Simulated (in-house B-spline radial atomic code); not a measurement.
Inner levels of lawrencium as electrons are removed. A shift is the extra binding of the orbital against the neutral atom ([Rn] 5f14 7s2 7p1/2(1)). The density at the nucleus is averaged over the nuclear charge. Computed with an all-electron radial atomic-structure program (B-spline basis): Dirac-Hartree-Fock, jj configuration that fills j = l - 1/2 first, finite nuclei.

A number in brackets counts the electrons of a j subshell.

```json
{"ion": "Lr94+", "configuration": "[He] 2s2 2p1/2(2) 2p3/2(3)", "shift of 1s1/2 (eV)": "11347", "radius of 1s1/2 (bohr)": "0.011414", "Σ<r²> (bohr²)": "0.017457", "change of density at nucleus (bohr⁻³)": "-691553"}
{"ion": "Lr95+", "configuration": "[He] 2s2 2p1/2(2) 2p3/2(2)", "shift of 1s1/2 (eV)": "12021", "radius of 1s1/2 (bohr)": "0.01141", "Σ<r²> (bohr²)": "0.014546", "change of density at nucleus (bohr⁻³)": "-672885"}
{"ion": "Lr96+", "configuration": "[He] 2s2 2p1/2(2) 2p3/2(1)", "shift of 1s1/2 (eV)": "12700", "radius of 1s1/2 (bohr)": "0.011405", "Σ<r²> (bohr²)": "0.011688", "change of density at nucleus (bohr⁻³)": "-654026"}
{"ion": "Lr97+", "configuration": "[He] 2s2 2p1/2(2)", "shift of 1s1/2 (eV)": "13384", "radius of 1s1/2 (bohr)": "0.011401", "Σ<r²> (bohr²)": "0.0088831", "change of density at nucleus (bohr⁻³)": "-634975"}
{"ion": "Lr98+", "configuration": "[He] 2s2 2p1/2(1)", "shift of 1s1/2 (eV)": "14335.1", "radius of 1s1/2 (bohr)": "0.01139", "Σ<r²> (bohr²)": "0.0071262", "change of density at nucleus (bohr⁻³)": "-764865"}
{"ion": "Lr99+", "configuration": "[He] 2s2", "shift of 1s1/2 (eV)": "15296.1", "radius of 1s1/2 (bohr)": "0.011378", "Σ<r²> (bohr²)": "0.0054125", "change of density at nucleus (bohr⁻³)": "-899163"}
{"ion": "Lr100+", "configuration": "[He] 2s1", "shift of 1s1/2 (eV)": "16051.1", "radius of 1s1/2 (bohr)": "0.011378", "Σ<r²> (bohr²)": "0.0028733", "change of density at nucleus (bohr⁻³)": "-1.94101e+06"}
{"ion": "Lr101+", "configuration": "1s2", "shift of 1s1/2 (eV)": "16811", "radius of 1s1/2 (bohr)": "0.011372", "Σ<r²> (bohr²)": "0.00036966", "change of density at nucleus (bohr⁻³)": "-2.99887e+06"}
{"ion": "Lr102+", "configuration": "1s1", "shift of 1s1/2 (eV)": "19135.5", "radius of 1s1/2 (bohr)": "0.011312", "Σ<r²> (bohr²)": "0.00018287", "change of density at nucleus (bohr⁻³)": "-8.1443e+06"}
```

Cost: 10 timed runs behind this needed 0.1 to 2 s of wall time each (median 0.12 s), on one thread (processor not recorded).
